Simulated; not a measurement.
`[AlH2][SH]` + `NCN` → `NC[NH][AlH2]` + H₂S  (ligand exchange at the Al–S bond)

Isolated molecules relaxed with PBE0-D4/def2-TZVP; ΔE leaves out vibrations. CBS: MP2 limit from def2 TZ/QZ plus the TZ coupled-cluster correction, frozen cores. This one scheme is used for every species. Functionals use def2-TZVPP. One conformer a species, not always the lowest.

(1) Is it downhill or uphill in electronic energy at CCSD(T)/CBS, and by how much? (Best estimate.)

(2) What do these levels give: B2PLYP, PBE-QIDH, BLYP, PBE0, r2SCAN0, HF/def2-TZVPP? (Estimate.)

Largest T1 diagnostic among the species: 0.011.

Results:

(1) The calculation gave: Uphill: ΔE = +21.4 kJ/mol.

(2) The program gave: B2PLYP 19.8, PBE-QIDH 26.1, BLYP 19.7, PBE0 29.0, r2SCAN0 26.4, HF/def2-TZVPP 26.6 kJ/mol.

Leaving LDA and LC-ωPBE aside and taking each functional with its dispersion term where it has one, the values, not all of them listed here, spread over 12.1 kJ/mol, from BLYP-D4 to HSE06-D4. LDA lies −7.9 kJ/mol from PBE without D4. The D4 term adds −3.3 kJ/mol with B3LYP and −2.0 kJ/mol with PBE0; it sums over pairs of atoms, weighted by their polarisabilities, and B3LYP, whose exchange is more repulsive, gets the larger term.

B3LYP here is the variant with VWN-RPA as its local correlation; programs differ in this.

Wall times of runs on species here (3 to 11 atoms): BLYP-D4/def2-TZVPP single point (4 runs), 0.2 to 3.3 s each; HSE06-D4/def2-TZVPP single point, 1.9 s; PBE0-D4/def2-TZVP relaxation (4 runs), 0.6 to 29 s each; PBE0-D4/def2-TZVP vibrational analysis (4 runs), 2.9 s to 3.2 min each. They ran on 2 threads of Arm Neoverse V1 (where recorded). Some hosts were shared, and the program was a development build.
